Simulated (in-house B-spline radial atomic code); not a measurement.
Ionisation energies along the 88-electron series, configuration [Xe] 4f14 5d10 5f8 6s2, as differences of self-consistent energies. NIST's values go from ground level to ground level; the uncertainty of those that are theory runs from under 0.1 % in few-electron ions to several per cent in heavy many-electron ones. Computed with a radial B-spline atomic code at the basis-set limit: non-relativistic Hartree-Fock, average of the configuration, point nuclei.

For ions that NIST doesn't list, the configuration is carried over from the isoelectronic series.

This level leaves out relativity, spin-orbit splitting included, which matters for heavy ions.

| ion | configuration after | ionisation energy (eV) | IE/(q+1)² (eV) | tabulated value (eV) | computed minus tabulated (eV) |
| --- | --- | --- | --- | --- | --- |
| Lr15+ | [Xe] 4f14 5d10 5f7 6s2 | 305.1 | 1.1916 | 322 | -16.9 |
| Rf16+ | [Xe] 4f14 5d10 5f7 6s2 | 337.6 | 1.1683 | - | - |
| Db17+ | [Xe] 4f14 5d10 5f7 6s2 | 371.5 | 1.1466 | - | - |
| Sg18+ | [Xe] 4f14 5d10 5f7 6s2 | ? | ? | - | - |
| Bh19+ | [Xe] 4f14 5d10 5f7 6s2 | 442.9 | 1.1072 | - | - |
| Hs20+ | [Xe] 4f14 5d10 5f7 6s2 | ? | ? | - | - |
| Mt21+ | [Xe] 4f14 5d10 5f7 6s2 | 519.2 | 1.0727 | - | - |

Problem. Fill in the row of Sg18+.

Solution. ionisation energy (eV): 406.6; IE/(q+1)² (eV): 1.1263.

Problem. Fill in the row of Hs20+.

Solution. ionisation energy (eV): 480.4; IE/(q+1)² (eV): 1.0894.

Time and hardware: 14 timed runs behind this took 0.08 to 0.15 s of wall time each (median 0.11 s), on one thread (processor not recorded).
